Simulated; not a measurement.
Coulomb parameter of the 3d shell of the manganese ion Mn+ in the model configuration [Ar] 3d5 4s1, as a second difference U = [E(n + 1) + E(n - 1) - 2 E(n)] / (1)^2 with all orbitals relaxed. "Bare": the charge of the atom changes with n. "Screened": the 4s shell takes up the change at fixed total charge, which measures U(3d,3d) + U(4s,4s) - 2 U(3d,4s). Method: Dirac Kohn-Sham, BLYP, spin-unpolarised, spherical densities, finite nucleus; open shells are shared between the two j in proportion to 2j + 1; Fermi nuclear charge, rms radius 3.7057 fm; computed with a radial shooting solver on a logarithmic mesh with Libxc functionals. Estimate both.

Answer. U(bare) = 13.504 eV, U(screened by 4s) = 3.210 eV.

Timing: 5 timed runs behind this took 0.1 to 0.12 s of wall time each (median 0.1 s), on one thread (processor not recorded).
